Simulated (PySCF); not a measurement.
The aim was a calculation of H$_{4}$MgO$_{2}$Si, singlet, geometry from GFN2-xTB (such geometries of metal compounds can be far from the true shape) with PBE0/6-31G, IEF-PCM(water) run with PySCF.

The PySCF input:
```python
from pyscf import gto, scf, dft, solvent

mol = gto.M(
    atom='''
Mg    1.167154   -0.275936    0.814698
O     1.044849    1.003204    1.979790
H     0.328616    1.632562    1.939959
O     0.029484   -0.533182   -0.505731
Si   -1.284118   -0.138577   -1.338591
H    -2.479518   -0.200832   -0.476606
H    -1.320095   -1.160763   -2.394592
H    -1.151869    1.220168   -1.897336
''',
    basis='6-31g',
    charge=0,
    spin=0,
    verbose=4,
)

mf = dft.RKS(mol)
mf.xc = 'pbe0'
mf = mf.PCM()
mf.with_solvent.method = 'IEF-PCM'
mf.with_solvent.eps = 1.78
mf.kernel()
```

The log (banner, timings and long lists left out):

```
PySCF version 2.14.0

[INPUT] verbose = 4
[INPUT] num. atoms = 8
[INPUT] num. electrons = 46
[INPUT] charge = 0
[INPUT] spin (= nelec alpha-beta = 2S) = 0
[INPUT] symmetry False subgroup None
[INPUT] Mole.unit = angstrom
[INPUT] Symbol           X                Y                Z      unit          X                Y                Z       unit  Magmom
[...]
nuclear repulsion = 186.218947168186
number of shells = 32
number of NR pGTOs = 152
number of NR cGTOs = 52
basis = 6-31g
ecp = {}

******** <class 'pyscf.solvent._attach_solvent.PCMRKS'> ********
method = PCMRKS
initial guess = minao
damping factor = 0
level_shift factor = 0
DIIS = <class 'pyscf.scf.diis.CDIIS'>
diis_start_cycle = 1
diis_space = 8
diis_damp = 0
SCF conv_tol = 1e-09
SCF conv_tol_grad = None
SCF max_cycles = 50
direct_scf = True
direct_scf_tol = 1e-13
XC library pyscf.dft.libxc version 7.1.2
    S. Lehtola, C. Steigemann, M. J. T. Oliveira, and M. A. L. Marques,  SoftwareX 7, 1–5 (2018)
XC functionals = pbe0
    C. Adamo and V. Barone,  J. Chem. Phys. 110, 6158 (1999)
    M. Ernzerhof and G. E. Scuseria,  J. Chem. Phys. 110, 5029 (1999)
radial grids:
    Treutler-Ahlrichs [JCP 102, 346 (1995); DOI:10.1063/1.469408] (M4) radial grids

becke partition: Becke, JCP 88, 2547 (1988); DOI:10.1063/1.454033
pruning grids: <function nwchem_prune>
grids dens level: 3
symmetrized grids: False
atomic radii adjust function: <function treutler_atomic_radii_adjust>
small_rho_cutoff = 0
******** <class 'pyscf.solvent.pcm.PCM'> (In testing) ********

WARN: PCM is an experimental feature. It is still in testing.
Features and APIs may be changed in the future.

lebedev_order = 29 (302 grids per sphere)
eps = 1.78
frozen = False
Set gradient conv threshold to 3.16228e-05
Initial guess from minao.
tot grids = 105160
PCM E_diel = -0.000545360187720056
Solvent Energy = -0.000545360187720056
init E= -642.119813624899
[...]
PCM E_diel = -0.0156631968156577
Solvent Energy = -0.0156631968156577
cycle= 1 E= -641.69397301472  delta_E= 0.426  |g|= 1.23  |ddm|= 2.55
[...]
PCM E_diel = -0.0079263211205104
Solvent Energy = -0.0079263211205104
cycle= 2 E= -640.745863393552  delta_E= 0.948  |g|= 2.39  |ddm|= 3.05
[...]
PCM E_diel = -0.0124879656608148
Solvent Energy = -0.0124879656608148
cycle= 3 E= -641.988057179214  delta_E= -1.24  |g|= 0.125  |ddm|= 2.37
[...]
PCM E_diel = -0.0125076656107524
Solvent Energy = -0.0125076656107524
cycle= 4 E= -641.989020701113  delta_E= -0.000964  |g|= 0.119  |ddm|= 0.208
[...]
PCM E_diel = -0.0122291205077836
Solvent Energy = -0.0122291205077836
cycle= 5 E= -641.991812077938  delta_E= -0.00279  |g|= 0.0082  |ddm|= 0.089
[...]
PCM E_diel = -0.0122494056195483
Solvent Energy = -0.0122494056195483
cycle= 6 E= -641.991829069017  delta_E= -1.7e-05  |g|= 0.00152  |ddm|= 0.0107
[...]
PCM E_diel = -0.0122490058549328
Solvent Energy = -0.0122490058549328
cycle= 7 E= -641.991830019322  delta_E= -9.5e-07  |g|= 0.000212  |ddm|= 0.00291
[...]
PCM E_diel = -0.0122504028247706
Solvent Energy = -0.0122504028247706
cycle= 8 E= -641.991830047088  delta_E= -2.78e-08  |g|= 2.91e-05  |ddm|= 0.00053
[...]
PCM E_diel = -0.0122504260991694
Solvent Energy = -0.0122504260991694
cycle= 9 E= -641.991830047822  delta_E= -7.34e-10  |g|= 5.5e-06  |ddm|= 9.58e-05
[...]
PCM E_diel = -0.0122504311019492
Solvent Energy = -0.0122504311019492
Extra cycle  E= -641.991830047825  delta_E= -2.5e-12  |g|= 7.44e-06  |ddm|= 1.38e-05
converged SCF energy = -641.991830047825
```

Diagnose this run.

The optical dielectric constant of water was typed for the static one. The run ends without an error, but with the wrong result: -641.99183 Eh against -642.01441 Eh for the correct input (14.17 kcal/mol). Mend: 78.3553.
```diff
 mf.with_solvent.method = 'IEF-PCM'
-mf.with_solvent.eps = 1.78
+mf.with_solvent.eps = 78.3553
 mf.kernel()
```
